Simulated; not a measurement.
Bh XXV, 83 electrons, occupied as [Hg] 6p3 (not the ground configuration). Method: Dirac Kohn-Sham, LDA (Slater exchange, Perdew-Wang correlation), spin-unpolarised, spherical densities, finite nucleus; open shells are shared between the two j in proportion to 2j + 1; Fermi nuclear charge, rms radius 5.97 fm (estimated from 0.836 A^(1/3) + 0.57 fm); computed with a radial shooting solver on a logarithmic mesh with Libxc functionals.

Normalised radial functions P(r) = r R(r) (large component), r in bohr:

```
   r/bohr * 5p3/2, o 6p1/2 (the largest magnitude, 1.62, reaches the edge; | marks zero, & curves that meet)
0.0008225                             *o
0.0009424                             *o
 0.001088                             *o
 0.001247                             *o
 0.001429                             *o
  0.00165                             *o
  0.00189                             *o
 0.002183                             *o
 0.002501                             |&
 0.002888                             |*o
 0.003309                             |*o
 0.003791                             |*o
 0.004378                             |*o
 0.005016                             | *o
 0.005793                             | *o
 0.006637                             | *o
 0.007665                             |  *o
 0.008781                             |   &
  0.01006                             |   &
  0.01162                             |    &
  0.01331                             |    o*
  0.01537                             |    o *
  0.01761                             |    o  *
  0.02034                             |    o  *
   0.0233                             |    o   *
   0.0267                             |   o    *
  0.03083                             |  o    *
  0.03533                             |o     *
   0.0408                            o|    *
  0.04674                          o  | *
  0.05398                        o   *|
  0.06185                       o*    |
  0.07085                     *o      |
  0.08183                  *   o      |
  0.09375                 *     o     |
   0.1083                   *      o  |
    0.124                      *      |o
   0.1433                             *     o
   0.1641                             |     *  o
    0.188                             |         o  *
   0.2172                             |       o       *
   0.2488                             |   o           *
   0.2873                          o  |         *
   0.3292                    o        |*
   0.3802                o *          |
   0.4356         *      o            |
    0.499   *                 o       |
   0.5763  *                          |o
   0.6603     *                       |          o
   0.7625           *                 |                  o
   0.8736                  *          |                     o
    1.009                       *     |                    o
    1.156                          *  |               o
    1.324                            *|          o
    1.529                             *    o
    1.752                             * o
    2.024                             *o
    2.318                             &
    2.677                             &
    3.068                             &
```

5p3/2: eigenvalue -941.41 eV, 3 radial nodes at r = 0.0517, 0.145, 0.332 bohr, <r> = 0.565 bohr, 90 % of the charge inside 0.794 bohr. 6p1/2: eigenvalue -558.37 eV, 4 radial nodes at r = 0.0394, 0.119, 0.270, 0.569 bohr, <r> = 0.901 bohr, 90 % of the charge inside 1.25 bohr.

The run behind this needed 0.2 s (wall time) on one thread (processor not recorded).
